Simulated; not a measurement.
Someone proposes this structure and relaxes it. C2H7ClSi (intended: SMILES [SiH3]CCCl), positions of Si1 and C2 exchanged.

```xyz
11

Si     0.2450    -0.5270    -0.4623
C     -1.4702     0.0285     0.0616
C      1.3451     0.1992     0.3105
Cl     1.4719     1.9086    -0.1883
H     -2.4786    -0.7396    -0.6833
H     -1.6426    -0.2066     1.5028
H     -1.6395     1.4604    -0.2266
H      0.3692    -0.3573    -1.5527
H      0.3238    -1.6173    -0.2675
H      1.1571     0.1431     1.4040
H      2.3188    -0.2919     0.1017
```
Charge 0, spin multiplicity 1.

Question: What does the optimisation end at, by PBE0/def2-TZVP, restricted?

Answer: After 9 energy evaluations the energy has fallen by 10.72 eV and it ends as the isomer that the exchange set up, SMILES C[SiH2]CCl; no atom migrates during the optimisation. Against the start: Newly counted as bonds: C2–H5 (1.47 → 1.09 Å), C2–H6 (1.47 → 1.09 Å), C2–H7 (1.47 → 1.09 Å). The end point (C1): minimum.

Final geometry:
Bond lengths (Å): Si1–C2 1.865, Si1–C3 1.888, Si1–H8 1.487, Si1–H9 1.492, C2–H5 1.092, C2–H6 1.093, C2–H7 1.092, C3–Cl4 1.789, C3–H10 1.091, C3–H11 1.090; angles (°): C2–Si1–C3 111.3, C2–Si1–H8 111.2, C2–Si1–H9 110.7, C3–Si1–H8 108.1, C3–Si1–H9 106.8, H8–Si1–H9 108.6, Si1–C2–H5 110.6, Si1–C2–H6 111.0, Si1–C2–H7 110.5, H5–C2–H6 108.1, H5–C2–H7 108.3, H6–C2–H7 108.3, Si1–C3–Cl4 110.4, Si1–C3–H10 112.0, Si1–C3–H11 111.7, Cl4–C3–H10 107.2, Cl4–C3–H11 107.2, H10–C3–H11 108.1.

The intended structure (SMILES [SiH3]CCCl) lies 0.397 eV higher at this level. Bonds are judged by distance (1.2 times the sum of covalent radii, 1.32 for bridging hydrogen, 1.5 where pieces are held stiffly; atoms across a flat four-ring of two O, N, S or halogen bridges, and doubly bridged s-block atoms, are not joined).
